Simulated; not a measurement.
H₂BO₂, charge +1, singlet, geometry from GFN2-xTB (a state made from the parent by changing its charge); PBE0/def2-SVP.

Input for the program:
Input:
```yaml
crystal:
  periodic: [false, false, false]
  atoms:
    - {symbol: O, position_ang: [1.14874976, 0.11439315, -0.40506239]}
    - {symbol: B, position_ang: [0.00000000, 0.00000000, -0.00000000]}
    - {symbol: O, position_ang: [-1.14874976, -0.11439315, 0.40506239]}
    - {symbol: H, position_ang: [2.04754253, 0.12724680, -0.72918209]}
    - {symbol: H, position_ang: [-2.04754253, -0.12724680, 0.72918209]}
basis:
  gaussian:
    orbitals: def2-SVP
hamiltonian:
  xc: pbe0
total_charge: 1
```

Question: Predict the main parts of the log of this run.

Answer: 
```
Functional definition: PBE0
556 factors; their error is unknown
mean field evaluation 1: about -4773.7393 eV, gradient 9.3e1 eV
mean field evaluation 2: about -4762.9632 eV, gradient 1.2e2 eV
mean field evaluation 4: about -4787.8709 eV, gradient 1.6e0 eV
mean field evaluation 8: about -4787.8755 eV, gradient 1.4e-2 eV
mean field -4787.88738758 eV, -175.9516161471 hartree, gradient 4.8e-6 eV, S^2 0.000000; 0 other end points of the search recorded, 0 dependent functions left out
reference -4787.88740649 eV, -175.9516168417 hartree; 11, 11 occupied and 41, 41 virtual orbitals, 556 factors
Total energy: -4787.88740649 eV, -175.9516168417 hartree
```
